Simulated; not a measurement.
GaMe2(PH2) (C2H8GaP). The state is a singlet with charge 0. Geometry PBE0-D4/def2-SVP, basis def2-TZVP.

```csv
atom,x (Å),y (Å),z (Å)
Ga1,0.062,-0.070,-0.121
C2,-0.827,-1.231,1.203
H3,-0.131,-1.521,2.005
H4,-1.154,-2.162,0.710
H5,-1.710,-0.755,1.654
C6,-0.764,1.594,-0.778
H7,-0.969,2.274,0.066
H8,-1.736,1.364,-1.246
H9,-0.142,2.126,-1.512
P10,2.051,-0.813,-1.078
H11,2.692,0.463,-1.049
H12,2.628,-1.270,0.146
```

| run | HOMO (eV) | LUMO (eV) |
| --- | --- | --- |
| A | -5.57 | -1.63 |
| B | -6.40 | -1.28 |
| C | -7.70 | -0.15 |
| D | -9.00 | 0.98 |
| E | -6.36 | -1.20 |
| F | -5.75 | -1.70 |

HSE06 is defined as in plane-wave codes, on full-range PBE exchange.

Problem. The runs used BHLYP, BLYP, HSE06, PBE, r2SCANh, ωB97X-V. Estimate which is which.

Solution. A BLYP (0 % exact exchange); B HSE06 (range-separated); C BHLYP (50 % exact exchange); D ωB97X-V (range-separated); E r2SCANh (10 % exact exchange); F PBE (0 % exact exchange). Exact exchange lowers occupied and raises empty levels; among semilocal functionals meta-GGAs tend to open the gap a little, and such runs are hard to tell apart. The gap grows from 3.94 eV (BLYP) to 9.98 eV (ωB97X-V).

Run times: 6 timed runs behind this (inputs of 12 atoms) took 1.8 to 7 s of wall time each (median 2.7 s), on 4 threads of Arm Neoverse V2. Of these: wB97X-V/def2-TZVP single point, 7 s. Launch command: `dft run in.yaml --threads 4 --pin off --events-out ev --progress --plain --max-ram 3916MiB`. The hosts were shared with other jobs. The program was a development build.
